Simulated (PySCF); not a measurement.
Order these species by their calculated properties.

Species are written as SMILES; each is one conformer at its optimised geometry, gas phase, non-relativistic unless stated. Electronic properties by PySCF.

The conformers computed, where there is a choice (atom-mapped SMILES and torsion angles):
- `[CH3:1][CH2:2][C@@H:3]1[CH2:4][C@@:5]1([SiH3:6])[NH:7][SiH3:8]`: C1–C2–C3–C4 -88°, C4–C5–N7–Si8 81°
- `[CH2:1]=[CH:2][CH2:3][C@@H:4]1[CH2:5][C@@:6]1([Cl:7])[CH2:8][O:9][SiH3:10]`: C1–C2–C3–C4 117°, C2–C3–C4–C5 156°, C5–C6–C8–O9 35°, C6–C8–O9–Si10 -178°
- `[CH:1]#[C:2]/[C:3](=[CH:4]/[F:5])[CH2:6][F:7]`: C2–C3–C6–F7 58°
- `[CH3:1][O:2]/[C:3]([C:4]#[N:5])=[CH:6]/[Si@@H:7]([CH3:8])[NH2:9]`: C1–O2–C3–C4 0°, C3–C6–Si7–C8 -174°, H–N9–Si7–C6 58°, H–N9–Si7–C6 -164°
- `[CH2:1]=[CH:2][C@:3]1([O:4][CH3:5])[CH:6]=[C:7]([F:8])[SiH2:9][O:10]1`: C1–C2–C3–O4 -133°, C2–C3–O4–C5 62°
- `[CH:1]#[C:2]/[C:3]([F:4])=[CH:5]/[CH2:6][F:7]`: C3–C5–C6–F7 158°
- `[Cl:1][CH2:2][CH2:3][SiH2:4][c:5]1[cH:6][cH:7][cH:8][cH:9][n:10]1`: Cl1–C2–C3–Si4 -176°, C2–C3–Si4–C5 61°, C3–Si4–C5–C6 126°
- `[CH3:1][C@H:2]([Cl:3])/[C:4](=[CH:5]\[O:6][SiH3:7])[CH:8]1[CH2:9][CH2:10]1`: C1–C2–C4–C5 -115°, C4–C5–O6–Si7 179°, C2–C4–C8–C9 -138°
- `[CH3:1][NH:2][CH2:3][C@@H:4]([SiH3:5])[Si@H:6]([NH2:7])[F:8]`: C1–N2–C3–C4 -172°, N2–C3–C4–Si5 41°, C3–C4–Si6–N7 -71°, H–N7–Si6–C4 55°, H–N7–Si6–C4 -162°
- `[CH3:1][CH2:2]/[C:3]([CH3:4])=[C:5](\[CH:6]=[O:7])[CH2:8][SiH2:9][Cl:10]`: C1–C2–C3–C4 90°, C3–C5–C6–O7 176°, C3–C5–C8–Si9 -174°, C5–C8–Si9–Cl10 176°

The conformers of `CN(C=O)[C@@H]1C=N[SiH2]C1` aren't listed.

Task: Rank by smallest rotational constant, lowest first (GFN2-xTB).
A. `C(C)[C@@H]1C[C@]1(N[SiH3])[SiH3]`
B. `C#C[C]1C=CCN1C` [radical]
C. `C#C/C(F)=C/CF`
D. `C=C[C@]1(OC)C=C(F)[SiH2]O1`
E. `C#C/C(=C/F)CF`
F. `C1[C@H]([C@@]1(CO[SiH3])Cl)CC=C`
G. `C(=C(\OC)C#N)/[Si@@H](C)N`

Result: F (0.440 GHz), G (0.642 GHz), A (0.710 GHz), D (0.822 GHz), C (1.095 GHz), B (1.267 GHz), E (1.350 GHz).

Task: Rank by HOMO–LUMO gap, highest first (PBE0/pcSseg-1 at GFN2-xTB geometries).
A. `ClCC[SiH2]C1=CC=CC=N1`
B. `CC[C@@H]1C[C@@]1([SiH3])N[SiH3]`
C. `C[C@H](Cl)/C(=C\O[SiH3])C1CC1`
D. `CO/C(C#N)=C/[Si@@H](C)N`

Result: B (7.10 eV), C (6.31 eV), A (6.13 eV), D (5.66 eV).

Task: Rank by HOMO energy, lowest first (PBE0/pcSseg-1 at GFN2-xTB geometries).
A. `CC[C@@H]1C[C@@]1([SiH3])N[SiH3]`
B. `CN(C=O)[C@@H]1C=N[SiH2]C1`
C. `CO/C(C#N)=C/[Si@@H](C)N`
D. `C=CC[C@@H]1C[C@@]1(Cl)CO[SiH3]`

Result: D (-7.45 eV), C (-7.16 eV), B (-6.97 eV), A (-6.39 eV).

Task: Give the two extremes of that set in hartree.

Result: `C=CC[C@@H]1C[C@@]1(Cl)CO[SiH3]`: -0.274 Eh; `CC[C@@H]1C[C@@]1([SiH3])N[SiH3]`: -0.235 Eh.

Task: Rank by dipole moment, lowest first (PBE0/pcSseg-1 at GFN2-xTB geometries).
A. `C=C[C@]1(OC)C=C(F)[SiH2]O1`
B. `C[C@H](Cl)/C(=C\O[SiH3])C1CC1`
C. `CC/C(C)=C(\C=O)C[SiH2]Cl`
D. `n1c([SiH2]CCCl)cccc1`
E. `C#C/C(=C/F)CF`
F. `CNC[C@@H]([SiH3])[Si@H](N)F`
G. `C=CC[C@@H]1C[C@@]1(Cl)CO[SiH3]`

Result: G (1.48 D), A (1.63 D), E (1.85 D), B (2.80 D), F (3.71 D), D (4.23 D), C (7.46 D).

Task: By how much do the two ends of that ranking differ?

Result: By 5.98 D, between `CC/C(C)=C(\C=O)C[SiH2]Cl` and `C=CC[C@@H]1C[C@@]1(Cl)CO[SiH3]`.

Run times: 12 timed runs behind this (inputs of 11 to 23 atoms) took 29 s to 1.9 min of wall time each (median 81 s), on one thread of various Arm Neoverse processors. The hosts were shared, so the times are rough.
